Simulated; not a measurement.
Program: an electronic-structure code.

The input (input.yaml):

```yaml
crystal:
  periodic: [false, false, false]
  atoms:
    - { symbol: C, position_ang: [-1.025592, -1.144352, 0.723511] }
    - { symbol: B, position_ang: [0.30463, -0.337111, 0.786487] }
    - { symbol: Cl, position_ang: [1.309772, -0.432268, 2.237086] }
    - { symbol: Si, position_ang: [0.993434, 0.893253, -0.668473] }
    - { symbol: O, position_ang: [0.024962, 0.887035, -2.03948] }
    - { symbol: H, position_ang: [-1.813407, -0.468573, 1.113435] }
    - { symbol: H, position_ang: [-1.32019, -1.395454, -0.30696] }
    - { symbol: H, position_ang: [-1.037676, -2.043332, 1.357465] }
    - { symbol: H, position_ang: [2.335456, 0.426773, -1.125779] }
    - { symbol: H, position_ang: [1.14325, 2.283258, -0.116757] }
    - { symbol: H, position_ang: [-0.849239, 1.273671, -1.940034] }
basis:
  gaussian: { orbitals: def2-SVP }
hamiltonian:
  xc: pbe0
  dispersion: d4
neb:
  order_check: false
  images: 5
  f_tol: 0.03
  max_iterations: 8
  initial_path: idpp
  spring: -5.0
  final_atoms:
    - { symbol: C, position_ang: [-1.0357067, -1.16530503, 0.8124949] }
    - { symbol: B, position_ang: [0.32191074, -0.40968278, 0.81172858] }
    - { symbol: Cl, position_ang: [1.45998497, -0.62402475, 2.14477496] }
    - { symbol: Si, position_ang: [0.8621556, 0.91203343, -0.61484916] }
    - { symbol: O, position_ang: [-0.30888554, 0.83639121, -1.812848] }
    - { symbol: H, position_ang: [-1.78051284, -0.44310707, 1.20352417] }
    - { symbol: H, position_ang: [-1.3742328, -1.40499099, -0.2074103] }
    - { symbol: H, position_ang: [-1.06808929, -2.05554126, 1.45711438] }
    - { symbol: H, position_ang: [2.22211437, 0.58763267, -1.16279379] }
    - { symbol: H, position_ang: [0.9589389, 2.29645866, -0.03806156] }
    - { symbol: H, position_ang: [-0.19227743, 1.41303591, -2.5731732] }
```

Command:

```bash
$ dft run input.yaml --threads 2 --pin off --max-ram 3072MiB --backend cpu --events-out ev --progress --plain --runs-dir out
```

Problem. What happens when this is run?

Solution. The program refused the input.

```
Error: invalid value for `neb.spring`: must be finite and > 0; got -5 eV/Å²
```

The PBE0-D4/def2-SVP path search behind this (11 atoms in its input) lasted 0.02 s of wall time on 2 threads of Intel Xeon Platinum 8488C (Sapphire Rapids). The host was shared with other jobs. The program was a development build.
